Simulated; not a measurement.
A set of 12 reactions (ligand exchange), with CCSD(T)/CBS values in kJ/mol:

```
                                                                                        reaction      ΔE
                                `[BH2][AlH][SiH3]` + `CCB(O)S` → `CCB(S)O[SiH3]` + `[BH2][AlH2]`   -76.1
                                        `B[CH2][GeH2][Cl]` + H₂Se → `B[SeH]` + `[CH3][GeH2][Cl]`   -77.3
          `CO[SiH](F)O[SiH3]` + `C[O][Ga]([OH])[SH]` → `C[O][Ga]([SH])[O][SiH3]` + `CO[SiH](O)F`     5.1
                                                                      `OBS` + HCl → `OBCl` + H₂S   -24.7
                                                  `BO` + `Cl[SiH2][SeH]` → `B[Se][SiH2]Cl` + H₂O    46.3
`C[O][Hf]([NH2])([OH])[O][SiH3]` + `N=C=C(O)F` → `OC(F)=C=N[SiH3]` + `C[O][Hf]([NH2])([OH])[OH]`    70.1
                             `[CH3][Ga]([CH3])[BH]Cl` + `N=C=O` → `O=C=NBCl` + `[CH3][GaH][CH3]`  -119.3
             `N[SiH]([SiH3])CCl` + `[OH][Al]([F])[SH]` → `[F][Al]([SH])[O][SiH3]` + `N[SiH2]CCl`  -113.7
                                 `C[SiH](O)CS` + `O[SiH](O)F` → `C[Si@H](O)O[Si@@H](O)F` + CH₃SH  -132.4
                       `[GeH3][CH]1[CH2][GaH]1` + `C[SeH]` → `C[Se][GeH3]` + `[CH2]1[CH2][GaH]1`    -9.0
                   `[AlH2]/[CH]=[CH]/[SnH3]` + `[AlH2][SH]` → `[AlH2][S][AlH2]` + `C=[CH][SnH3]`  -119.9
                                             `BSC#C` + `O[Si](O)(O)O` → `BO[Si](O)(O)O` + `C#CS`   -66.5
```

Calculated with an electronic-structure code (gas phase, PBE0-D4/def2-TZVP geometries, no zero-point term in ΔE). CBS: MP2 limit from def2 TZ/QZ plus the TZ coupled-cluster correction, frozen cores. This one scheme is used for every species. Functionals use def2-TZVPP. B3LYP here is the variant with VWN-RPA as its local correlation; programs differ in this. def2 core potentials past Kr. For Ga, Ge, Hf, Se, Sn outer-core shells are correlated without core-valence functions, which leaves a few kJ/mol of doubt a bond. Scalar relativity is left out up to krypton. Each species was taken in one conformer, which may not be the lowest.

**Question.** Give the mean, mean absolute and largest difference (level minus CCSD(T)/CBS, kJ/mol) for: ωB97X-V, B2PLYP, PBE, r2SCAN, PBE0, B3LYP, HF/def2-TZVPP, SCS-MP2/def2-TZVPP, CCSD/def2-TZVPP, HF/def2-QZVPP, MP2/def2-QZVPP, SCS-MP2/def2-QZVPP, HF/CBS(def2), MP2/CBS(def2). (An estimate is asked.)

**Answer.** Computed: 
```json
{"level": "ωB97X-V", "mean": "-1.7", "mean absolute": "5.1", "largest": "-24.4"}
{"level": "B2PLYP", "mean": "-2.1", "mean absolute": "4.9", "largest": "12.5"}
{"level": "PBE", "mean": "8.4", "mean absolute": "10.7", "largest": "32.2"}
{"level": "r2SCAN", "mean": "1.9", "mean absolute": "5.2", "largest": "17.0"}
{"level": "PBE0", "mean": "3.9", "mean absolute": "7.9", "largest": "23.1"}
{"level": "B3LYP", "mean": "-0.8", "mean absolute": "6.7", "largest": "-18.1"}
{"level": "HF/def2-TZVPP", "mean": "-14.7", "mean absolute": "21.1", "largest": "-74.3"}
{"level": "SCS-MP2/def2-TZVPP", "mean": "-4.2", "mean absolute": "6.2", "largest": "-18.0"}
{"level": "CCSD/def2-TZVPP", "mean": "-2.4", "mean absolute": "5.4", "largest": "-15.3"}
{"level": "HF/def2-QZVPP", "mean": "-15.3", "mean absolute": "22.0", "largest": "-75.2"}
{"level": "MP2/def2-QZVPP", "mean": "-2.8", "mean absolute": "6.0", "largest": "18.7"}
{"level": "SCS-MP2/def2-QZVPP", "mean": "-4.5", "mean absolute": "5.6", "largest": "-16.0"}
{"level": "HF/CBS(def2)", "mean": "-15.3", "mean absolute": "22.1", "largest": "-75.3"}
{"level": "MP2/CBS(def2)", "mean": "-2.6", "mean absolute": "6.2", "largest": "19.7"}
```

The largest T1 diagnostic in the set is 0.018, for `N=C=O` (customary mark 0.02).

CCSD(T)/CBS is a level of theory with its own doubt, and the functionals carry their triple-zeta basis error, so these figures describe this set and don't rank the functionals.

Wall-clock times of runs on species here (2 to 16 atoms): PBE0-D4/def2-TZVPP single point (48 runs), 0.2 to 10 s each on 2 to 4 threads, plus one NVIDIA H100 GPU for 6 of the runs; wB97X-V/def2-TZVPP single point (48 runs), 0.45 to 13 s each on 2 to 4 threads, plus one NVIDIA H100 GPU for 6 of the runs; MP2/def2-QZVPP single point (34 runs), 3.8 to 42 s each on 2 to 4 threads, plus one NVIDIA H100 GPU for 7 of the runs; PBE0-D4/def2-TZVP relaxation (48 runs), 0.6 s to 3.3 min each on 2 to 4 threads, plus one NVIDIA H100 GPU for 7 of the runs; CCSD(T)/def2-QZVPP single point (14 runs), 0.95 s to 4.8 min each on 2 to 4 threads, plus one NVIDIA H100 GPU for 2 of the runs; PBE0-D4/def2-TZVP vibrational analysis (38 runs), 0.8 s to 11 min each on 2 to 4 threads, plus one NVIDIA H100 GPU for 2 of the runs. They ran on various AMD EPYC, Arm Neoverse and Intel Xeon processors (where recorded). Some hosts and some GPUs were shared with other jobs. The program was a development build.
